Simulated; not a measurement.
# A basis-limit estimate, worked out

An elementary step of C6H9F3O2, closed shell (C₆H₉F₃O₂ (CC(C)(C)OC(=O)C(F)(F)F) → C₂HF₃O₂ (O=C(O)C(F)(F)F) + C₄H₈ (C=C(C)C); bonds formed: O1–H12; bonds broken: O7–C8, C11–H12). “Start” is the structure reached by relaxing down from the saddle towards the reactants; PBE0-D4/def2-TZVP structures. The saddle:

O1  (1.461, -0.542, 1.433)
C2  (1.162, 0.625, 1.093)
C3  (1.452, 1.735, 2.138)
F4  (0.367, 1.904, 2.911)
F5  (2.472, 1.423, 2.930)
F6  (1.721, 2.901, 1.556)
O7  (0.606, 0.984, 0.045)
C8  (-0.651, -0.660, -0.866)
C9  (-0.001, -0.420, -2.173)
C10  (-1.869, 0.117, -0.545)
C11  (-0.307, -1.791, -0.103)
H12  (0.562, -1.296, 0.621)
H13  (-0.606, -0.936, -2.931)
H14  (0.030, 0.639, -2.419)
H15  (1.003, -0.842, -2.203)
H16  (-1.778, 1.159, -0.848)
H17  (-2.693, -0.337, -1.112)
H18  (-2.122, 0.055, 0.512)
H19  (0.250, -2.565, -0.627)
H20  (-1.063, -2.154, 0.589)
(Å)

Computed with an electronic-structure code (basis: def2-TZVPP and def2-QZVPP); correlated methods freeze the cores.

Energies in eV:

| quantity | saddle | start |
| --- | --- | --- |
| Hartree–Fock, triple zeta (X = 3) | -18523.39515 | -18525.50917 |
| Hartree–Fock, quadruple zeta (X = 4) | -18524.21105 | -18526.32195 |
| MP2 correlation, X = 3 | -60.25464 | -60.08605 |
| MP2 correlation, X = 4 | -65.00023 | -64.80954 |
| CCSD(T) correlation, X = 3 | -63.81392 | -63.60042 |

(1) Work out the barrier at the basis limit: extrapolate Hartree–Fock as E(X) = E∞ + A exp(−7.88 √X) and the MP2 correlation as E(X) = E∞ + B X^−2.97 (the exponents that Neese and Valeev fitted for def2-TZVPP and QZVPP), then add CCSD(T) − MP2 in triple zeta.

No T1 diagnostic of these runs exceeds 0.018.

## Answers

(1) Each step is linear, so take the differences first (saddle − start): Hartree–Fock 2.11402 (X = 3) and 2.11090 (X = 4); MP2 correlation -0.16859 and -0.19069; CCSD(T) correlation -0.21350.
Two points give E∞ = E(4) + w [E(4) − E(3)], with w = 1/(exp(7.88 (2 − √3)) − 1) = 0.1377 for Hartree–Fock and w = 1/((4/3)^2.97 − 1) = 0.7407 for the correlation.
Hartree–Fock: 2.11090 + 0.1377 × (-0.00312) = 2.1105 eV.
MP2 correlation: -0.19069 + 0.7407 × (-0.02210) = -0.2071 eV.
CCSD(T) − MP2: -0.21350 − (-0.16859) = -0.0449 eV.
Sum: 2.1105 + (-0.2071) + (-0.0449) = 1.8585 eV, or 42.86 kcal/mol. Plain CCSD(T) in triple zeta gives 1.9005 eV, so the larger basis shifts the result by -0.0420 eV.

For scale, one of the runs: CCSD(T)/def2-TZVPP, 467 basis functions (an equivalent command: `dft run in.yaml --threads 4 --backend cuda`). Time: 2.2 min of wall clock on 4 CPU threads and a share of one NVIDIA H100; the host was shared. Peak host memory: 2.3 GiB.
